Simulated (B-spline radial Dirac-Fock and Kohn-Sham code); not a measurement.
Lr²⁺: scattering cross sections and density moments

System: the Lr²⁺ ion, configuration 1s2 2s2 2p6 3s2 3p6 3d10 4s2 4p6 4d10 4f14 5s2 5p6 5d10 5f14 6s2 6p6 7s1.

The run's input, task.json:

```json
{"items": [{
  "Z": 103,
  "q": 2,
  "cfg": [[1, 0, 2], [2, 0, 2], [2, 1, 6], [3, 0, 2], [3, 1, 6], [3, 2, 10], [4, 0, 2], [4, 1, 6], [4, 2, 10], [4, 3, 14], [5, 0, 2], [5, 1, 6], [5, 2, 10], [5, 3, 14], [6, 0, 2], [6, 1, 6], [7, 0, 1]],
  "A": 266,
  "rrms": 5.9465,
  "do": ["scatter"],
  "s": [0.0, 0.05, 0.1, 0.15, 0.2, 0.25, 0.3, 0.35, 0.4, 0.45, 0.5, 0.6, 0.7, 0.8, 0.9, 1.0, 1.1, 1.2, 1.4, 1.6, 1.8, 2.0, 2.5, 3.0, 3.5, 4.0, 5.0, 6.0],
  "pz": [0, 0.1, 0.14, 0.18, 0.25, 0.34, 0.46, 0.62, 0.84, 1.1, 1.5, 2.1, 2.8, 3.8, 5.2, 7.0, 9.5, 13.0, 17.0, 24.0, 32.0],
  "hv_scatter": [1000, 2000, 5000, 17479.3, 20000, 30000, 100000, 200000]
}]}
```

Command: `python xray_run.py task.json out`

The computed values come from a radial finite-basis atomic code: configuration-average Dirac-Fock orbitals.

* Sum of ⟨r⟩: 51.78 bohr
* Sum of ⟨r²⟩: 57.29 bohr²
* Sum of ⟨1/r⟩: 975.97 per bohr
* Langevin diamagnetic susceptibility: -45.4 × 10⁻⁶ cm³/mol
* Lamb shielding (α²/3)Σ⟨1/r⟩: 17320 ppm

Coherent scattering is the Thomson cross section weighted by f₀², without anomalous dispersion; incoherent scattering is Klein-Nishina weighted by S. The Lamb formula is the non-relativistic shielding expression. Electron correlation is left out.

```
hν (keV)  coherent (b)  incoherent (b)  incoherent per electron (b)
       1          6612          0.9920                      0.00982
       2          6177           3.043                       0.0301
       5          4559           9.084                       0.0899
 17.4793          1630           24.87                        0.246
      20          1401           26.89                        0.266
      30         836.1           32.38                        0.321
     100         135.4           40.42                        0.400
     200         41.42           37.19                        0.368
```
